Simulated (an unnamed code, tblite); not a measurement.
# Ligand exchange: C3H7F + C3H9BO → C3H7FO + C3H9B

Species: C3H7F (2-fluoropropane) `CC(C)F`, singlet; C3H9BO `CC(C)BO`, singlet; C3H7FO `CC(C)(O)F`, singlet; C3H9B `BC(C)C`, singlet. The partners trade H for OH: C–H and B–OH bonds give way to C–OH and B–H.

Shapes, held fixed at every level: PBE0-D4/def2-TZVP. Flexible molecules stand in one conformer, not always the lowest. Programs: unnamed code, tblite 0.8.0. The zero-point and thermal change to 298 K, harmonic and unscaled (PBE0-D4/def2-TZVP), is -10.8 kJ/mol.

| level | kind | ΔH(298 K) (kJ/mol) | less CCSD(T)/CBS estimate | core time (sum over the molecules) |
| --- | --- | --- | --- | --- |
| GFN2-xTB | semi-empirical | +117.8 | -49.2 | – |
| HF/def2-SVP | Hartree–Fock | +160.9 | -6.1 | – |
| BHLYP-D4/def2-TZVPP | global hybrid | +166.7 | -0.3 | 40 s |
| PBE0-D4/def2-TZVPP | global hybrid | +164.5 | -2.5 | 40 s |
| r2SCAN0-D4/def2-TZVPP | global hybrid | +163.9 | -3.1 | 64 s |
| wB97M-V/def2-TZVPP | range-separated hybrid | +163.3 | -3.7 | 2.5 min |
| MP2/def2-SVP | perturbation theory | +173.3 | +6.3 | – |
| CCSD(T)/def2-SVP | coupled cluster or CI | +169.3 | +2.3 | 79 s |
| CCSD(T)/CBS estimate | coupled cluster or CI | +167.0 | 0.0 | 52 min |

The highest level, CCSD(T)/CBS estimate, gives ΔH(298 K) = +167.0 kJ/mol; the levels span +117.8 to +173.3. The column of differences is taken from that level and isn't an error. No measured value is set beside it here. The CBS estimate extrapolates MP2 from def2-TZVPP and def2-QZVPP and adds CCSD(T) − MP2 in the triple-zeta set, cores frozen. Core time is wall time times threads, on shared x86 and Arm servers, and rough.

Timing: runs behind this (inputs of 11 to 14 atoms), on 1 to 4 threads of various AMD EPYC, Arm Neoverse and Intel Xeon processors (where recorded). For example: PBE0-D4/def2-TZVP vibrational analysis in the unnamed code (4 runs), 2 to 5.3 min each on 2 to 4 threads. Some hosts were shared with other jobs. The unnamed code was a development build.
